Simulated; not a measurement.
Two structures of CH$_{6}$ClNSi, closed shell, reached by relaxing down either side of one saddle point (PBE0-D4/def2-TZVP). Energies are electronic, without zero-point energy. Program: an electronic-structure code. Basis: def2-TZVPP and def2-QZVPP. Cores are frozen in the correlated methods. Extrapolation: Hartree–Fock as exp(−7.88 √X), correlation as X^−2.97. First:

```json
{"atom": "Si1", "x (Å)": "-0.7007", "y (Å)": "0.0038", "z (Å)": "-1.8123"}
{"atom": "Cl2", "x (Å)": "1.4295", "y (Å)": "0.0074", "z (Å)": "-2.1555"}
{"atom": "H3", "x (Å)": "-1.3551", "y (Å)": "0.8541", "z (Å)": "0.4560"}
{"atom": "N4", "x (Å)": "-0.4329", "y (Å)": "0.6371", "z (Å)": "0.0867"}
{"atom": "C5", "x (Å)": "0.3074", "y (Å)": "-0.2320", "z (Å)": "1.0179"}
{"atom": "H6", "x (Å)": "-0.7703", "y (Å)": "-1.4243", "z (Å)": "-1.2743"}
{"atom": "H7", "x (Å)": "0.0491", "y (Å)": "1.5270", "z (Å)": "-0.0161"}
{"atom": "H8", "x (Å)": "-0.2585", "y (Å)": "-1.1515", "z (Å)": "1.1534"}
{"atom": "H9", "x (Å)": "0.4667", "y (Å)": "0.2545", "z (Å)": "1.9830"}
{"atom": "H10", "x (Å)": "1.2648", "y (Å)": "-0.4759", "z (Å)": "0.5612"}
```

Second:

```xyz
10
angstrom
Si -0.6634 0.0957 -1.2030
Cl 0.8801 -0.1023 -2.5750
H -1.5588 1.1481 -1.7297
N -0.1758 0.5494 0.3580
C 0.5719 -0.3108 1.2535
H -1.2901 -1.2428 -1.1361
H -0.0487 1.5326 0.5419
H 0.3122 -1.3537 1.0567
H 0.3153 -0.1031 2.2957
H 1.6573 -0.2131 1.1379
```

Question: Which bonds change from the first to the second?

Answer: CH₅N ([CH3][NH2]) + SiHCl ([SiH][Cl]) → CH₆ClNSi ([CH3][NH][SiH2][Cl]); bonds formed: Si1–H3; dative contacts that become bonds: Si1–N4; bonds broken: H3–N4.

Question: Give the saddle point's structure and its height above each. (Judge from chemistry; the value comes from the calculation.)

Answer: Computed: 166.3 kJ/mol above the first and 300.2 kJ/mol above the second (CCSD(T) at an estimated basis limit (MP2 extrapolated from triple and quadruple zeta, plus CCSD(T) − MP2 in triple zeta)).
Si1  (-0.641, 0.061, -1.565)
Cl2  (1.032, 0.101, -2.824)
H3  (-1.407, 0.878, -0.375)
N4  (-0.166, 0.556, 0.140)
C5  (0.363, -0.263, 1.228)
H6  (-0.832, -1.398, -1.300)
H7  (0.158, 1.516, 0.185)
H8  (-0.137, -1.230, 1.216)
H9  (0.192, 0.207, 2.198)
H10  (1.438, -0.428, 1.096)
(Å)

T1 diagnostic: at most 0.013. The restricted Hartree–Fock reference is unstable towards an unrestricted one at one or more of these structures.

Losses and insertions of silylenes and their heavier kin drive the gas-phase chemistry of silicon and germanium vapour deposition.

Labels in which every atom is bracketed show which atoms are joined, not bond orders.

For scale, one of the runs: CCSD(T)/def2-TZVPP, 230 basis functions, launched by `dft run in.yaml --threads 4 --pin off --events-out ev --progress --plain --max-ram 9574MiB`. Time: 79 s of wall clock on 4 CPU threads of an Arm Neoverse V1; the host was shared. Peak host memory: 3.8 GiB.
